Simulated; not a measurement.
The cluster C22⁻, relaxed as a doublet with UKS PBE-D4/def2-SVP, starting from the GFN2-xTB geometry. Force threshold 0.03 eV/Å.

The charge -1 doublet is spin-contaminated (final ⟨S²⟩ up to 1.25, 0.75 for a pure state). Another isomer (doublet) lies 2.76 eV lower at PBE0-D4/def2-TZVP; other spin states weren't run for this one.

Start:

```csv
atom,x (Å),y (Å),z (Å)
C1,1.185,0.261,-1.749
C2,0.595,0.426,1.963
C3,2.965,0.797,2.727
C4,0.450,1.048,3.685
C5,-0.208,0.148,-2.066
C6,0.831,-0.719,-3.663
C7,1.635,0.735,2.997
C8,2.728,0.590,0.215
C9,-0.515,-0.607,-3.305
C10,-1.701,-1.248,-3.048
C11,-0.483,0.253,2.920
C12,-2.248,-0.855,-1.807
C13,-1.706,-0.100,2.531
C14,-0.958,0.089,0.225
C15,1.490,0.470,-0.411
C16,-1.188,-0.117,-1.123
C17,1.814,-0.197,-2.988
C18,3.116,0.838,1.377
C19,0.374,0.453,0.598
C20,-3.070,-0.835,0.476
C21,-2.002,-0.312,1.204
C22,-3.104,-1.120,-0.759
```

```json
{"step": "1", "energy (eV)": "-22750.1403", "largest force component (eV/Å)": "2.031", "SCF passes": "87"}
{"step": "2", "energy (eV)": "-22750.4979", "largest force component (eV/Å)": "1.121", "SCF passes": "45"}
{"step": "3", "energy (eV)": "-22750.5963", "largest force component (eV/Å)": "0.711", "SCF passes": "52"}
{"step": "4 (rejected)", "energy (eV)": "-22750.5108", "largest force component (eV/Å)": "3.190", "SCF passes": "56"}
{"step": "5", "energy (eV)": "-22750.7064", "largest force component (eV/Å)": "0.396", "SCF passes": "56"}
{"step": "6", "energy (eV)": "-22750.7213", "largest force component (eV/Å)": "0.206", "SCF passes": "47"}
{"step": "7", "energy (eV)": "-22750.7271", "largest force component (eV/Å)": "0.116", "SCF passes": "49"}
{"step": "8", "energy (eV)": "-22750.7287", "largest force component (eV/Å)": "0.066", "SCF passes": "48"}
{"step": "9", "energy (eV)": "-22750.7291", "largest force component (eV/Å)": "0.024", "SCF passes": "45"}
```

Force components are those of the run's own axes.

End:

Cartesian coordinates in Å:
```
C 1.186 0.219 -1.755
C 0.618 0.308 2.004
C 3.022 0.938 2.739
C 0.462 1.049 3.740
C -0.200 0.139 -2.073
C 0.897 -0.717 -3.799
C 1.642 0.697 2.959
C 2.819 0.650 0.151
C -0.496 -0.567 -3.331
C -1.674 -1.251 -3.078
C -0.498 0.244 2.965
C -2.240 -0.846 -1.783
C -1.755 -0.066 2.575
C -0.988 0.113 0.241
C 1.509 0.453 -0.379
C -1.220 -0.058 -1.126
C 1.806 -0.257 -3.007
C 3.083 0.837 1.399
C 0.377 0.401 0.606
C -3.141 -0.853 0.491
C -2.055 -0.297 1.218
C -3.154 -1.136 -0.759
```

By distances, no bond broke or formed. The bond that changes most is C6–C9, from 1.40 to 1.48 Å (atoms count from 1).

No frequencies were taken in this run, so the end may be a saddle point.

It took 68 s on 2 threads of AMD EPYC 7R13 on a shared host and a share (18 GiB) of an NVIDIA H100 80GB HBM3, peak host memory 0.99 GiB.
